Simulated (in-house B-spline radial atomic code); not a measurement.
Cm³⁺. Computed with a B-spline radial atomic code. Model: all-electron spherical atom, spin shells full or empty, radial basis limit, no spin-orbit coupling, Breit or QED, empty-state partial waves extrapolated as (l+1/2)^-4, RPA, G0W0 and static COHSEX of the highest shell as one setting changes (uncorrelated shells keep exact exchange).

Without the two-electron picture change, core correlation of heavy ions comes too large.

Given: element Cm; charge 3; filled core Rn; hamiltonian one-electron scalar X2C; mean-field start HSE06; highest l of empty states 9; nuclear rms radius 5.8153 fm; highest mean-field shell 5f up.

Shell: 5f 7 0 (electrons up and down).

```tsv
lowest nl shells left uncorrelated	RPA correlation energy (hartree)	G0W0 level (eV)	G0W0 minus most complete (meV)	COHSEX level (eV)	linearised minus solved G0W0 (meV)
0	-8.6169	-39.515	0	-43.898	-35.6
1	-8.3073	-39.515	0	-43.898	-35.6
2	-8.0773	-39.515	0.1	-43.898	-35.6
3	-7.4187	-39.515	0.4	-43.898	-35.6
4	-7.2132	-39.513	1.6	-43.896	-35.5
5	?	?	?	?	?
6	-5.4857	-39.507	8.5	-43.923	-35.4
7	-5.2981	-39.504	11.5	-43.914	-35.4
8	-4.7291	-39.493	22.2	-43.885	-35.3
9	?	?	?	?	?
10	-2.3105	-39.44	74.7	-43.682	-34.5
11	-2.1693	-39.422	92.6	-43.648	-34.3
12	-1.7194	-39.372	142.8	-43.519	-33.8
13	-0.85413	-39.403	112	-43.424	-35.9
14	-0.71176	-39.399	115.9	-43.242	-37.6
15	-0.25116	-39.631	-115.8	-42.405	-36.2
```

(1) What follows for lowest nl shells left uncorrelated = 5?

(2) What follows for lowest nl shells left uncorrelated = 9?

Answers

(1) RPA correlation energy -6.5707 hartree; G0W0 level -39.509 eV; G0W0 minus most complete 6 meV; COHSEX level -43.893 eV; linearised minus solved G0W0 -35.5 meV.

(2) RPA correlation energy -3.7369 hartree; G0W0 level -39.471 eV; G0W0 minus most complete 44.4 meV; COHSEX level -43.824 eV; linearised minus solved G0W0 -34.9 meV.

Timing: 16 timed runs behind this needed 3.2 to 22 s of wall time each (median 10 s), on one thread of Intel Xeon Platinum 8488C (Sapphire Rapids). The hosts were shared, so the times are rough.
